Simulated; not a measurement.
Reactions of CH$_{7}$FOSi$_{2}$, SMILES `C[SiH](F)[SiH2]O`.

Gas-phase electronic energies from the program, PBE0-D4/def2-TZVP geometries. CBS: MP2 limit from def2 TZ/QZ plus the TZ coupled-cluster correction, frozen cores. This one scheme is used for every species, atoms too. Functionals use def2-TZVPP. No spin–orbit coupling; open shells (•) take unrestricted orbitals. Spin–orbit coupling would lower the free atoms: a little for C, F, O, Si. One conformer a species, not always the lowest.

```json
{"reaction": "`C[SiH](F)[SiH2]O` + H₂O → `C[SiH](O)F` + `O[SiH3]`", "HF/CBS(def2) (kJ/mol)": "-158", "ωB97M-V (kJ/mol)": "-136", "ωB97X-V (kJ/mol)": "-130", "PBE-D4 (kJ/mol)": "-107", "CCSD(T)/CBS(def2) (kJ/mol)": "-130"}
{"reaction": "`C[SiH](F)[SiH2]O` + NH₃ → `N[SiH](F)[SiH2]O` + CH₄", "HF/CBS(def2) (kJ/mol)": "-76", "ωB97M-V (kJ/mol)": "-70", "ωB97X-V (kJ/mol)": "-69", "PBE-D4 (kJ/mol)": "-65", "CCSD(T)/CBS(def2) (kJ/mol)": "-69"}
{"reaction": "`C[SiH](F)[SiH2]O` + `BN` → `BN[SiH2]O` + `C[SiH2]F`", "HF/CBS(def2) (kJ/mol)": "-95", "ωB97M-V (kJ/mol)": "-79", "ωB97X-V (kJ/mol)": "-72", "PBE-D4 (kJ/mol)": "-52", "CCSD(T)/CBS(def2) (kJ/mol)": "-79"}
{"reaction": "`C[SiH](F)[SiH2]O` + `BC` → `CB[SiH](C)F` + `O[SiH3]`", "HF/CBS(def2) (kJ/mol)": "6", "ωB97M-V (kJ/mol)": "8", "ωB97X-V (kJ/mol)": "9", "PBE-D4 (kJ/mol)": "13", "CCSD(T)/CBS(def2) (kJ/mol)": "8"}
{"reaction": "`C[SiH](F)[SiH2]O` + H₂ → `O[SiH2][SiH2]F` + CH₄", "HF/CBS(def2) (kJ/mol)": "-44", "ωB97M-V (kJ/mol)": "-17", "ωB97X-V (kJ/mol)": "-20", "PBE-D4 (kJ/mol)": "-13", "CCSD(T)/CBS(def2) (kJ/mol)": "-18"}
{"reaction": "`C[SiH](F)[SiH2]O` → C• + F• + 7 H• + O• + 2 Si•", "HF/CBS(def2) (kJ/mol)": "3240", "ωB97M-V (kJ/mol)": "4320", "ωB97X-V (kJ/mol)": "4335", "PBE-D4 (kJ/mol)": "4331", "CCSD(T)/CBS(def2) (kJ/mol)": "4332"}
{"reaction": "`C[SiH](F)[SiH2]O` → `C[SiH2]O` + `F[SiH]`", "HF/CBS(def2) (kJ/mol)": "170", "ωB97M-V (kJ/mol)": "177", "ωB97X-V (kJ/mol)": "200", "PBE-D4 (kJ/mol)": "200", "CCSD(T)/CBS(def2) (kJ/mol)": "188"}
```

Largest T1 diagnostic: 0.015, for `F[SiH]`.

Wall-clock times of runs on species here (2 to 13 atoms): PBE-D4/def2-TZVPP single point (16 runs), 0.1 to 7 s each; PBE0-D4/def2-TZVPP single point (16 runs), 0.05 to 9.1 s each; wB97X-V/def2-TZVPP single point (16 runs), 0.15 to 20 s each; wB97M-V/def2-TZVPP single point (16 runs), 0.15 to 28 s each; PBE0-D4/def2-TZVP relaxation (16 runs), 0.15 to 82 s each; PBE0-D4/def2-TZVP vibrational analysis (14 runs), 0.15 s to 11 min each. They ran on 2 to 4 threads of various AMD EPYC, Arm Neoverse and Intel Xeon processors (where recorded). Some hosts were shared, and the program was a development build.
